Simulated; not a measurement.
Reactions of `C[O][SnH]([F])[Cl]`.

Gas-phase electronic energies from the program, PBE0-D4/def2-TZVP geometries. CBS: MP2 limit from def2 TZ/QZ plus the TZ coupled-cluster correction, frozen cores. This one scheme is used for every species. Functionals use def2-TZVPP. def2 core potentials past Kr. For Br, Ge, Sn outer-core shells are correlated without core-valence functions, which leaves a few kJ/mol of doubt a bond. Scalar relativity is left out up to krypton. Each species was taken in one conformer, which may not be the lowest.

```
                                                                               reaction  CCSD(T)/CBS(def2) (eV)
                  `C[O][SnH]([F])[Cl]` + `CSB(C)Br` → `C[S][SnH]([F])[Cl]` + `COB(C)Br`                   -0.95
`C[O][SnH]([F])[Cl]` + `FC(F)(F)[O][GeH3]` → `[F][SnH]([Cl])[O]C(F)(F)F` + `C[O][GeH3]`                       ?
                               `C[O][SnH]([F])[Cl]` + NH₃ → `C[O][SnH]([NH2])[F]` + HCl                    0.92
          `C[O][SnH]([F])[Cl]` + `CB(C)O[SiH3]` → `C[O][SnH]([Cl])[O][SiH3]` + `CB(C)F`                   -0.06
```

Fill in the missing values. (An estimate is asked.)

The program gave: `C[O][SnH]([F])[Cl]` + `FC(F)(F)[O][GeH3]` → `[F][SnH]([Cl])[O]C(F)(F)F` + `C[O][GeH3]`: +0.12 eV.

Largest T1 diagnostic: 0.014, for `C[O][SnH]([NH2])[F]`.

Wall-clock times of runs on species here: PBE0-D4/def2-TZVP vibrational analysis (10 runs), 1.5 s to 5.7 min each. They ran on 2 to 4 threads of various AMD EPYC, Arm Neoverse and Intel Xeon processors (where recorded). Some shared hosts; development build.
